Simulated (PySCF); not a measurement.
**Structure from NMR data**

Molecular formula: C$_{9}$H$_{6}$O. Simulated spectra:

$^{1}$H NMR (400 MHz, computed): δ 8.44 (m, 2H), 7.67 (m, 1H), 7.56 (m, 2H), 3.14 (s, 1H).

$^{13}$C{$^{1}$H} NMR (computed): δ 183.4 (C), 144.0 (C), 144.0 (CH), 139.9 (CH, 2C), 136.8 (CH, 2C), 87.0 (CH), 82.9 (C).

- geometry: PBE0-D3(BJ)/def2-SVP
- CAM-B3LYP/pcSseg-1 with gauge-including orbitals
- J couplings at B3LYP/pcJ-1 (without the spin–dipole term)
- code: PySCF 2.14
- non-relativistic, no solvent model, fast rotation and ring inversion assumed for equivalent nuclei, single conformer

Chemical shifts δ = σref − σ; $^{1}$H, $^{13}$C against TMS, all at this level.

Question: Deduce the structure.

Answer: 
The formula gives 7 degrees of unsaturation (1 ring in the answer). 7 carbon signals for 9 carbons: some carbons are equivalent by symmetry or fast rotation. Carbon types of the structure: 3 × C, 6 × CH, which accounts for all hydrogens. δC 183.4: carbonyl carbon of an ynone. δC 144.0: substituted aromatic carbon. δC 144.0, 139.9, 136.8: aromatic CH. δC 87.0: terminal alkyne carbon; sp carbons lie upfield of alkene carbons because the cylindrical π system leaves one tensor component strongly shielded. δC 82.9: alkyne carbon; the triple bond shields along its axis, which puts it between sp3 and sp2 carbons. δH 8.44, 7.67, 7.56: hydrogen on an aromatic CH. δH 3.14: hydrogen on a terminal alkyne carbon; it lies on the axis of the triple bond, in its shielding cone.

These data were computed for `C#CC(=O)c1ccccc1`.

The data come from this structure; uniqueness wasn't tested.

Multiplet labels drop couplings under 1 Hz and merge nearly equal ones. Couplings among chemically equivalent protons are left out too, so labels in AA′BB′ or AA′XX′ sets are apparent multiplicities. Unscaled 3J(H,H) at this level run about 10 % above measured values. Shifts are as computed, not scaled to solution data. Of 1211 compounds with measured shifts, 218 miss one by over three times the rms of a fit or turn the order of signals round; such compounds aren't used in these exercises.

Wall-clock times with 16 atoms in the input: CAM-B3LYP/pcSseg-1 NMR shielding, 41 s; B3LYP/pcJ-1 indirect spin-spin coupling, 62 s. They ran on one thread of Intel Xeon Platinum 8559C. This isn't a like-for-like benchmark. The hosts were shared with other jobs, which can slow a run.
